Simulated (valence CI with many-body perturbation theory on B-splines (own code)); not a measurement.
**E1 line list for No21+**

Level of theory: valence CI with perturbative core correlation (CI+MBPT): three valence electrons over a frozen Dirac-Fock core [Xe] 4f14 5d10, a basis of 8 s, 8 p, 9 d, 9 f, 6 g, 3 h, 2 i functions for each j, with the one-electron correlation potential Σ1 (screened to all orders), the two-electron term Σ2, the three-electron term Σ3, Breit, model QED; selected single and double excitations, second order for the rest, scaled by the run's own slope (own B-spline code, finite nucleus).

No measured spectrum was set against this ion. As an estimate, terms of the open shell hold to a few per cent of their energy, and close levels can change places; configurations with another count of f electrons can be misplaced by thousands of cm⁻¹. Core correlation moves these levels by up to 12000 cm⁻¹, and in measured spectra 5 to 20 % of such shifts remained as error; rates that hang on mixing are uncertain with them.

Lines 101 to 150 of 221 in falling wavelength, among levels below 341030 cm⁻¹, chosen from the strongest by gf and those to the six lowest levels. Wavelengths and rates use the calculated energies, so an error of 3000 cm⁻¹ moves a line at 682.5 Å by 2 % and its rate by three times that or more. Electric multipoles are in the length gauge, E1 and E2 with the static RPA response of the core. Weak lines are less certain than strong ones. Lines between different terms over intervals too small for the method are left out, as are lines whose strength nearly cancels. The highest levels of a list are the least certain.

Levels are named by their leading jj configuration (3d3/2^4 stands for four electrons in 3d with j = 3/2), which in mixed levels can hold well under half, so a name can repeat and another be missing. Letters in brackets count levels of one name in rising energy.

```
λ vac (Å)                       Upper                        Lower   A (s⁻¹)  log gf  Branch %
    682.5   (5f5/2 5f7/2^2) J=7/2 [a]   (5f5/2 5f7/2 6s) J=5/2 [b]  2.68e+05   -3.83       6.0
    680.1  (5f5/2 5f7/2^2) J=13/2 [b]          (5f7/2^2 6s) J=13/2  2.67e+06   -2.59      27.8
    677.6          (5f7/2^2 6s) J=9/2           (5f7/2 6s^2) J=7/2  1.61e+06   -2.96     100.0
    674.4  (5f5/2^2 5f7/2) J=11/2 [b]   (5f5/2 5f7/2 6s) J=9/2 [b]  1.16e+06   -3.02      10.3
    673.3   (5f5/2 5f7/2^2) J=3/2 [b]       (5f5/2 5f7/2 6s) J=1/2  1.12e+06   -3.52       5.6
    672.0   (5f5/2 5f7/2^2) J=7/2 [b]           (5f7/2^2 6s) J=9/2  6.13e+05   -3.48      13.3
    671.2   (5f5/2^2 5f7/2) J=7/2 [b]   (5f5/2 5f7/2 6s) J=9/2 [a]  2.40e+05   -3.89      20.2
    668.2  (5f5/2^2 5f7/2) J=11/2 [a]           (5f5/2^2 6s) J=9/2  4.90e+04   -4.40      10.9
    660.8   (5f5/2^2 5f7/2) J=9/2 [b]   (5f5/2 5f7/2 6s) J=9/2 [b]  8.44e+05   -3.26      18.4
    659.6             (5f5/2^3) J=5/2           (5f5/2^2 6s) J=3/2  1.59e+06   -3.21      69.0
    655.1       (5f5/2 5f7/2^2) J=1/2   (5f5/2 5f7/2 6s) J=3/2 [b]  1.80e+06   -3.64      13.9
    651.2  (5f5/2 5f7/2 6s) J=5/2 [a]           (5f5/2 6s^2) J=5/2  1.26e+06   -3.32      98.3
    644.8  (5f5/2 5f7/2 6s) J=7/2 [b]           (5f5/2 6s^2) J=5/2  3.99e+05   -3.70      36.0
    641.3   (5f5/2 5f7/2^2) J=5/2 [a]   (5f5/2 5f7/2 6s) J=5/2 [b]  2.30e+05   -4.07       3.6
    638.9  (5f5/2^2 5f7/2) J=11/2 [b]   (5f5/2 5f7/2 6s) J=9/2 [a]  2.14e+06   -2.80      19.1
    638.8   (5f5/2^2 5f7/2) J=5/2 [b]   (5f5/2 5f7/2 6s) J=7/2 [a]  2.05e+06   -3.12      28.1
    637.8   (5f5/2 5f7/2^2) J=9/2 [a]   (5f5/2 5f7/2 6s) J=7/2 [b]  1.78e+05   -3.96       6.7
    635.5   (5f5/2 5f7/2^2) J=9/2 [b]  (5f5/2 5f7/2 6s) J=11/2 [b]  1.35e+05   -4.09       1.9
    634.6          (5f7/2^2 6s) J=7/2           (5f7/2 6s^2) J=7/2  2.96e+05   -3.84      37.2
    634.5   (5f5/2^2 5f7/2) J=3/2 [a]           (5f5/2^2 6s) J=5/2  2.67e+05   -4.19       4.7
    633.1   (5f5/2^2 5f7/2) J=5/2 [a]           (5f5/2^2 6s) J=5/2  1.77e+06   -3.20      43.8
    631.0   (5f5/2 5f7/2^2) J=7/2 [a]   (5f5/2 5f7/2 6s) J=7/2 [b]  1.90e+05   -4.04       4.2
    630.7  (5f5/2 5f7/2^2) J=11/2 [b]  (5f5/2 5f7/2 6s) J=11/2 [b]  6.32e+05   -3.34      10.4
    630.2   (5f5/2^2 5f7/2) J=9/2 [b]   (5f5/2 5f7/2 6s) J=7/2 [a]  2.39e+05   -3.85       5.2
    626.6   (5f5/2^2 5f7/2) J=9/2 [b]   (5f5/2 5f7/2 6s) J=9/2 [a]  4.07e+05   -3.62       8.9
    626.2   (5f5/2^2 5f7/2) J=7/2 [a]           (5f5/2^2 6s) J=5/2  1.72e+02   -7.09       0.0
    625.1   (5f5/2 5f7/2^2) J=7/2 [a]   (5f5/2 5f7/2 6s) J=5/2 [a]  9.45e+05   -3.35      21.0
    624.3  (5f5/2^2 5f7/2) J=11/2 [b]  (5f5/2 5f7/2 6s) J=11/2 [a]  1.08e+06   -3.12       9.6
    617.5   (5f5/2^2 5f7/2) J=9/2 [a]           (5f5/2^2 6s) J=9/2  7.01e+04   -4.40       2.7
    615.1  (5f5/2 5f7/2^2) J=13/2 [b]  (5f5/2 5f7/2 6s) J=11/2 [b]  3.54e+06   -2.55      36.9
    612.6   (5f5/2^2 5f7/2) J=3/2 [a]           (5f5/2^2 6s) J=3/2  6.84e+04   -4.81       1.2
    612.6   (5f5/2^2 5f7/2) J=9/2 [b]  (5f5/2 5f7/2 6s) J=11/2 [a]  1.31e+06   -3.13      28.5
    612.3   (5f5/2 5f7/2^2) J=3/2 [a]   (5f5/2 5f7/2 6s) J=5/2 [a]  5.45e+05   -3.91       6.1
    612.2             (5f5/2^3) J=5/2           (5f5/2^2 6s) J=7/2  4.71e+04   -4.80       2.0
    611.4   (5f5/2^2 5f7/2) J=5/2 [a]           (5f5/2^2 6s) J=3/2  4.06e+05   -3.86      10.1
    609.4   (5f5/2 5f7/2^2) J=5/2 [b]   (5f5/2 5f7/2 6s) J=3/2 [b]  2.25e+06   -3.12      16.2
    608.5  (5f5/2 5f7/2^2) J=11/2 [a]   (5f5/2 5f7/2 6s) J=9/2 [b]  4.46e+05   -3.53      17.5
    599.5  (5f5/2 5f7/2 6s) J=3/2 [a]           (5f5/2 6s^2) J=5/2  1.28e+06   -3.56     100.0
    599.2   (5f5/2 5f7/2^2) J=3/2 [b]   (5f5/2 5f7/2 6s) J=5/2 [b]  1.95e+06   -3.38       9.7
    598.7  (5f5/2 5f7/2 6s) J=5/2 [b]           (5f5/2 6s^2) J=5/2  6.26e+04   -4.69      16.7
    598.5          (5f7/2^2 6s) J=5/2           (5f7/2 6s^2) J=7/2  9.01e+05   -3.54      31.6
    598.4   (5f5/2^2 5f7/2) J=7/2 [b]           (5f5/2^2 6s) J=5/2  3.97e+05   -3.77      33.4
    595.7   (5f5/2 5f7/2^2) J=5/2 [a]   (5f5/2 5f7/2 6s) J=7/2 [b]  4.04e+05   -3.89       6.4
    591.2   (5f5/2^2 5f7/2) J=9/2 [a]           (5f5/2^2 6s) J=7/2  6.40e+04   -4.47       2.4
    591.1   (5f5/2 5f7/2^2) J=7/2 [a]   (5f5/2 5f7/2 6s) J=7/2 [a]  2.18e+05   -4.04       4.8
    590.3   (5f5/2 5f7/2^2) J=5/2 [a]   (5f5/2 5f7/2 6s) J=5/2 [a]  2.61e+05   -4.09       4.1
    588.9   (5f5/2^2 5f7/2) J=7/2 [a]           (5f5/2^2 6s) J=9/2  4.12e+02   -6.77       0.0
    588.0  (5f5/2 5f7/2^2) J=11/2 [b]      (5f5/2 5f7/2 6s) J=13/2  2.28e+05   -3.85       3.7
    587.9   (5f5/2 5f7/2^2) J=7/2 [a]   (5f5/2 5f7/2 6s) J=9/2 [a]  3.84e+05   -3.80       8.5
    583.1   (5f5/2 5f7/2^2) J=9/2 [b]   (5f5/2 5f7/2 6s) J=7/2 [b]  3.54e+05   -3.74       5.1
```

Question: How does gf follow from A for the line at 674.4 Å?

Answer: gf = 1.4992 × (2J+1)_upper × A / σ², with σ = 148270 cm⁻¹ and 2J+1 = 12: gf = 0.000947.

Time and hardware: the calculation behind this needed 2.8 min of wall time on one thread of Intel Xeon at 2.3 GHz. The host was shared with other jobs, which can slow a run.
